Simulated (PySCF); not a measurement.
Run record: geometry optimisation, `C(=C\PCC#N)/C`.

Method: PBE0-D3(BJ)/def2-SVP geometry optimisation, gas phase (PySCF 2.14.0). Start geometry: GFN2-xTB. The command runs a driver script over a list of jobs; the input below is this job's line of settings and its coordinates in Å.

Command:
```bash
OMP_NUM_THREADS=1 python probes_run.py task.json out
```

Input:
```
{"job": {"xc": "PBE0", "basis": "def2-SVP", "d3": "d3bj", "grid": 1, "shake": 0.01, "kind": "geom"}, "charge": 0, "multiplicity": 1}
C      2.540700     0.727550    -0.149980
C      1.294190     0.241170    -0.838400
C      0.410920    -0.605500    -0.310220
P     -1.019120    -1.133810    -1.208500
C     -2.324760    -0.489730     0.025580
C     -2.333800     0.952950    -0.028560
N     -2.293570     2.087960    -0.087730
H      2.628330     0.348100     0.843650
H      2.481260     1.845370    -0.070870
H      3.404040     0.486220    -0.720210
H      1.123690     0.611090    -1.831790
H      0.580650    -0.986440     0.709830
H     -1.116250    -2.419610    -0.665260
H     -3.324390    -0.866580    -0.229730
H     -2.067210    -0.816140     1.049280
```

Output:
```
step   0  E = -590.69308192  max force = 0.054901
step   1  E = -590.69902373  max force = 0.007533
step   2  E = -590.69923157  max force = 0.001813
step   3  E = -590.69924571  max force = 0.002696
step   4  E = -590.69930488  max force = 0.000610
step   5  E = -590.69930167  max force = 0.000926
step   6  E = -590.69931570  max force = 0.000150
optimisation converged
```

Energies in Eh; «max force» is the largest Cartesian gradient component in Eh/bohr.

Question: Give the first gradient maximum in eV/Å.

Answer: With 1 Eh/bohr = 51.422 eV/Å, 2.823 eV/Å.

Question: How much energy does the optimisation release, in kcal/mol?

Answer: E(step 0) − E(last step) = 0.006234 Eh, which is 3.9 kcal/mol.

In short: final energy -590.69932 Eh after 6 steps; dipole 3.54 D.

Question: Give the final coordinates.

Answer: 0.073 Å rms from the input after alignment:
```
atom  x, y, z in Å
C1     2.8299    0.5182    0.2527
C2     1.6418   -0.0508   -0.4409
C3     0.7832   -0.9365    0.0830
P4    -0.6709   -1.4753   -0.8675
C5    -2.0305   -0.7263    0.2160
C6    -2.0310    0.7195    0.1105
N7    -1.9905    1.8727    0.0146
H8     2.9397    0.1238    1.2730
H9     2.7525    1.6165    0.3094
H10    3.7526    0.2993   -0.3101
H11    1.4622    0.3013   -1.4661
H12    0.9374   -1.2998    1.1078
H13   -0.8109   -2.7812   -0.3025
H14   -2.9989   -1.1186   -0.1346
H15   -1.9099   -1.0131    1.2724
```

Time: 55 s of wall time; peak memory 0.55 GiB. Hardware: one thread of an Arm Neoverse V2, no GPU, shared host with 96 logical CPUs at a one-minute load of 44.
Labels such as C1 count atoms from 1, the log's own numbers from 0.
